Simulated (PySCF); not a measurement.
## At: ionisation energy

At [Xe] 4f14 5d10 6s2 6p5 (2P) → At⁺ [Xe] 4f14 5d10 6s2 6p4 (3P), as a difference of total energies. Calculation: PySCF 2.14, in aug-cc-pVQZ-DK3 (10s9p7d4f2g, 118 functions); scalar relativity by spin-free X2C-1e. Correlated levels: valence: [Xe] 4f14 5d10 frozen. The calculations carry no spin-orbit coupling.

```tsv
method	ionisation energy (eV)
UHF	8.984
MP2 (valence)	9.797
SCS-MP2 (valence)	9.818
CCSD (valence)	9.838
CCSD(T) (valence)	9.886
```

Problem. How much does correlation contribute at CCSD(T) (valence)?

Solution. 9.886 − (8.984) = 0.902 eV, measured against UHF.

Spin-orbit coupling is strong in these open shells (close to jj coupling). The scalar numbers leave it out and a first-order estimate fails, so it can dominate the gap to the real levels.

Errors of the correlated levels include the incompleteness of this basis and the frozen core.

For comparison: 9.318 eV (measured; NIST Atomic Spectra Database, ionization energies).
